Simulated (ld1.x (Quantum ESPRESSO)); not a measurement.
## Scattering properties, TM potential for Rb

Rb (Z = 37), norm-conserving Troullier–Martins (Kleinman–Bylander form), made with ld1.x (Quantum ESPRESSO) 7.5 (BP86, fully relativistic). Core [Ar] 3d10, reference 4s2 4p6 5s1 5p0. Waves: 4s (bound): rc 1.55 bohr; 4p (bound): rc 2.70 bohr; 4f channel at 0.5 Ry: rc 2.50 bohr; 4d channel at 0.35 Ry: rc 2.65 bohr. Local part: the d channel. Core correction: a·sin(br)/r model core inside 1.25 bohr.

Open shells are filled in proportion to 2j + 1 (rel_dist='average').

Occupied shells without a wave of their own: 5s. They enter only through the test configuration that unscreens the potential, and ld1.x also counts them in the model core charge.

The phase is arctan(r·u′/u) with u = r·R(r), unwrapped; energies in Ry, scanned from -4 to 5 Ry. A pole is an energy at which the radial function vanishes at the test radius. The pseudo phase is shifted by a multiple of π to meet the all-electron one at the reference energy, and phase errors are pseudo minus all-electron; the curves can meet again beyond the range given. Levels narrower than the energy grid can be missing from the lists of poles.

| channel | radius (bohr) | reference energy (Ry) | poles, all-electron | poles, pseudo | unbroken range about the reference energy with phases within 0.05 rad | phase error 1 Ry above the reference energy (rad) |
| --- | --- | --- | --- | --- | --- | --- |
| s | 2.95 | -2.35 | -2.25, 3.07 | -2.25, 3.16 | below 0.3 | +0.002 |
| p1/2 | 2.95 | -1.22 | -1.00, 4.06 | -1.00, 3.87 | the whole range | +0.001 |
| p3/2 | 2.95 | -1.16 | -0.91, 4.17 | -0.91, 3.91 | below 1.4 | +0.000 |
| d3/2 | 2.95 | 0.35 | 1.09 | 1.10 | below 2.7 | +0.004 |
| d5/2 | 2.95 | 0.35 | 1.10 | 1.10 | below 2.9 | +0.000 |
| f5/2 | 2.95 | 0.50 | 3.08 | 3.16 | below 4.1 | +0.010 |
| f7/2 | 2.95 | 0.50 | 3.08 | 3.16 | below 4.1 | +0.010 |

ld1.x takes every shell without a wave as core, so the model core holds the 5s electrons as well and exchange and correlation see them twice. This cancels in the reference configuration, but the file is broken for other ones, and its errors say nothing about a proper core correction.

Phases in the d5/2 channel:

```csv
E (Ry),all-electron,pseudo
-4.00,1.401,1.401
-3.76,1.395,1.395
-3.52,1.389,1.389
-3.28,1.383,1.383
-3.04,1.375,1.375
-2.80,1.367,1.367
-2.56,1.357,1.357
-2.32,1.346,1.346
-2.08,1.333,1.333
-1.84,1.317,1.317
-1.60,1.297,1.298
-1.36,1.273,1.273
-1.12,1.240,1.240
-0.88,1.193,1.194
-0.64,1.123,1.123
-0.40,1.000,1.000
-0.16,0.740,0.738
0.08,0.064,0.056
0.32,-0.863,-0.870
0.56,-1.274,-1.278
0.80,-1.451,-1.452
1.04,-1.550,-1.551
1.28,-1.619,-1.619
1.52,-1.675,-1.675
1.76,-1.729,-1.727
2.00,-1.787,-1.784
2.24,-1.859,-1.852
2.48,-1.961,-1.947
2.72,-2.129,-2.100
2.96,-2.457,-2.387
3.20,-3.113,-2.969
3.44,-3.812,-3.696
3.68,-4.177,-4.115
3.92,-4.356,-4.320
4.16,-4.458,-4.434
4.40,-4.524,-4.506
4.64,-4.571,-4.557
4.88,-4.606,-4.594
```

The run behind this took 1.8 s of wall time on one thread (processor not recorded).
